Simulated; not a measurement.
Species: In45+. Configuration: [He] 2s2 (the NIST ground configuration). Method: scalar-relativistic Kohn-Sham, BLYP, spin-polarised, spherical densities, finite nucleus; Fermi nuclear charge, rms radius 4.6156 fm; computed with a radial shooting solver on a logarithmic mesh with Libxc functionals.

Normalised radial functions P(r) = r R(r), r in bohr:

r              2s
0.002183   0.5595
0.002911   0.7045
0.003852   0.8702
0.005138   1.0619
0.006853   1.2631
0.009067   1.4442
0.01209    1.5734
0.01613    1.5798
0.02134    1.3870
0.02846    0.8983
0.03796    0.0687
0.05023   -1.0045
0.067     -2.1467
0.08936   -2.9269
0.1182    -2.9734
0.1577    -2.2527
0.2103    -1.2030
0.2783    -0.4295
0.3712    -0.0859

2s: eigenvalue -7685.6 eV, 1 radial node at r = 0.0387 bohr, <r> = 0.121 bohr, 90 % of the charge inside 0.185 bohr.

The calculation behind this took 0.06 s of wall time on one thread (processor not recorded).
